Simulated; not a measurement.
**Molecular dynamics of ClH$_{3}$Sn**

Input:

```yaml
crystal:
  periodic: [false, false, false]
  atoms:
    - { symbol: Sn, position_ang: [0.000392, 0.0, -0.067269] }
    - { symbol: Cl, position_ang: [0.000123, 0.0, 2.307029] }
    - { symbol: H, position_ang: [1.643031, 0.0, -0.522448] }
    - { symbol: H, position_ang: [-0.820873, 1.422516, -0.522756] }
    - { symbol: H, position_ang: [-0.820873, -1.422516, -0.522756] }
basis:
  gaussian: { orbitals: def2-SVPD }
hamiltonian:
  xc: pbe0
md:
  timestep: 0.5
  n_steps: 300
  ensemble: nve
  temperature: 300.0
  initial_velocities: maxwell_boltzmann
  seed: 864600
```

Run as:

```bash
$ dft run input.yaml --threads 1 --pin off --max-ram 2048MiB --backend cpu --events-out ev --progress --plain --runs-dir out
```

It starts from a relaxed structure.

Output, in part (step lines, the closing report, with atoms numbered from 0):

```
md step     0: t =     0.00 fs  T =   300.0 K  F+E_penalty+E_count = -18395.58383524 eV  E_kin = 0.116334 eV  conserved = -18395.46750124 eV  (22 SCF iters)
md step     1: t =     0.50 fs  T =   296.9 K  F+E_penalty+E_count = -18395.58263456 eV  E_kin = 0.115139 eV  conserved = -18395.46749571 eV  (28 SCF iters)
md step     2: t =     1.00 fs  T =   288.0 K  F+E_penalty+E_count = -18395.57914649 eV  E_kin = 0.111675 eV  conserved = -18395.46747166 eV  (28 SCF iters)
md step     3: t =     1.50 fs  T =   274.2 K  F+E_penalty+E_count = -18395.57376442 eV  E_kin = 0.106333 eV  conserved = -18395.46743131 eV  (28 SCF iters)
md step     4: t =     2.00 fs  T =   257.2 K  F+E_penalty+E_count = -18395.56713480 eV  E_kin = 0.099755 eV  conserved = -18395.46738014 eV  (28 SCF iters)
md step     5: t =     2.50 fs  T =   239.2 K  F+E_penalty+E_count = -18395.56007046 eV  E_kin = 0.092744 eV  conserved = -18395.46732610 eV  (28 SCF iters)
md step     6: t =     3.00 fs  T =   222.2 K  F+E_penalty+E_count = -18395.55342445 eV  E_kin = 0.086146 eV  conserved = -18395.46727858 eV  (28 SCF iters)
md step     7: t =     3.50 fs  T =   208.1 K  F+E_penalty+E_count = -18395.54794466 eV  E_kin = 0.080698 eV  conserved = -18395.46724622 eV  (22 SCF iters)
[... lines left out ...]
md step   297: t =   148.50 fs  T =    67.5 K  F+E_penalty+E_count = -18395.49341948 eV  E_kin = 0.026191 eV  conserved = -18395.46722882 eV  (22 SCF iters)
md step   298: t =   149.00 fs  T =    61.9 K  F+E_penalty+E_count = -18395.49122845 eV  E_kin = 0.023992 eV  conserved = -18395.46723684 eV  (21 SCF iters)
md step   299: t =   149.50 fs  T =    60.7 K  F+E_penalty+E_count = -18395.49079987 eV  E_kin = 0.023544 eV  conserved = -18395.46725618 eV  (21 SCF iters)
md step   300: t =   150.00 fs  T =    63.3 K  F+E_penalty+E_count = -18395.49182615 eV  E_kin = 0.024541 eV  conserved = -18395.46728500 eV  (22 SCF iters)
Total energy: -18395.49185775 eV, -676.0218568600 hartree
Atom 0 at     0.000140     0.003936    -0.067486 Å, force    -0.139878     0.344720    -0.230887 eV/Å
Atom 1 at    -0.000077    -0.009996     2.308243 Å, force     0.018017     0.305881     0.040949 eV/Å
Atom 2 at     1.637226    -0.037398    -0.533803 Å, force     0.054175     0.003288     0.013047 eV/Å
Atom 3 at    -0.792878     1.392796    -0.798452 Å, force     0.219597    -0.495364     0.481797 eV/Å
Atom 4 at    -0.806368    -1.467341    -0.252875 Å, force    -0.151910    -0.158525    -0.304906 eV/Å
Dipole moment:    -0.006162     0.019351    -0.589693 e Å
```

The steps, from the saved trajectory:

```csv
time (fs),T (K),potential energy less start (eV),conserved less start (meV/atom)
0,300,0.000,0.00
5,193,0.042,0.04
10,120,0.070,0.03
15,56,0.095,0.03
20,40,0.101,0.05
25,181,0.046,0.00
30,180,0.047,0.05
35,270,0.012,0.01
40,207,0.036,0.02
45,96,0.079,0.04
50,85,0.083,0.01
55,26,0.106,0.06
60,171,0.050,0.01
65,211,0.035,0.04
70,259,0.016,0.02
75,220,0.031,0.01
80,59,0.094,0.05
85,80,0.085,0.01
90,54,0.096,0.05
95,169,0.051,0.03
100,247,0.021,0.02
105,217,0.032,0.05
110,214,0.033,0.00
115,59,0.094,0.05
120,75,0.087,0.01
125,83,0.084,0.03
130,138,0.063,0.04
135,269,0.012,0.01
140,219,0.032,0.05
145,203,0.038,0.01
150,63,0.092,0.04
```

The run went to its last step. The conserved energy stayed within 0.062 meV per atom of its start (net change 0.043 meV per atom), so the integration is sound. Over the second half the temperature averaged 0.49 of the 300 K drawn at the start: a run that starts near a minimum puts about half its kinetic energy into the potential. A run of 0.15 ps of so small a system gives no equilibrium averages.

The same pairs are bonded in the first frame and the last. Pairs count as bonded within 1.25 times the sum of covalent radii (0.12 Å more for H–H).

Last frame:

```xyz
5
Properties=species:S:1:pos:R:3
Sn 0.000 0.004 -0.068
Cl 0.000 -0.010 2.308
H 1.637 -0.037 -0.534
H -0.793 1.393 -0.798
H -0.806 -1.467 -0.253
```

The run took 18 min on 1 thread of Arm Neoverse V1, with other jobs on the host, peak memory 0.16 GiB.
